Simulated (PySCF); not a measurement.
(OMe)2Hf(OSiH2)2O, C2H10HfO5Si2 (singlet state).
Bonds: Hf1–O2, Hf1–O4, Hf1–O6, Hf1–O10, O2–C3, O4–C5, O6–Si7, Si7–O8, O8–Si9, Si9–O10. Hydrogens: H11, H12, H13 on C3; H14, H15, H16 on C5; H17, H18 on Si7; H19, H20 on Si9.

Computed with TDDFT PBE0/def2-SVPD, vertical, gas phase, core orbitals frozen in the response, def2 core potentials past Kr (PySCF 2.14.0, density-fitted response routines). Geometry: PBE0-D3(BJ)/def2-SVP; no solvent, vibrations or thermal averaging. Spin–orbit coupling is left out.

Computed singlets with f of 0.002 or more:

| state | E (eV) | f |
| --- | --- | --- |
| S3 | 6.68 | 0.0028 |
| S5 | 7.00 | 0.0086 |
| S7 | 7.19 | 0.011 |
| S8 | 7.28 | 0.0076 |

Task: Turn these into Einstein A coefficients, radiative lifetimes, transition dipoles and integrated cross-sections.

Result: For one non-degenerate pair of states in vacuum, A = 0.6670 f ν̃² s⁻¹ with ν̃ in cm⁻¹, τ = 1/A, |μ|² = 3f / (2ΔE) in atomic units, and the integrated cross-section is ∫σ dE = 109.76 f Mb·eV.

| state | A (s⁻¹) | τ | \|μ\| (D) | ∫σ dE (Mb·eV) |
| --- | --- | --- | --- | --- |
| S3 | 5.4×10⁶ | 180 ns | 0.33 | 0.31 |
| S5 | 1.8×10⁷ | 55 ns | 0.57 | 0.94 |
| S7 | 2.5×10⁷ | 41 ns | 0.63 | 1.2 |
| S8 | 1.8×10⁷ | 57 ns | 0.53 | 0.84 |

The rates are for emission to S0 at the absorption energy, with no other channel.

Task: Suppose S3 emitted 0.3 eV lower with the same transition dipole. How would A change?

Result: At fixed |μ|, A goes as the cube of the energy: (6.38/6.68)³ = 0.87, which makes τ about 210 ns.

Task: How much energy does a mole of photons resonant with S7 carry?

Result: 7.193 eV × 96.485 = 694 kJ/mol (166 kcal/mol).

Task: By what factor does the largest A in the list exceed the smallest?

Result: S7 has 4.5 times the rate of S3.

The TDDFT PBE0/def2-SVPD run behind this (20 atoms in its input) took 2.9 min on one thread of Arm Neoverse V2, with a peak memory of 1.5 GiB. The host was shared with other jobs, which can slow a run.
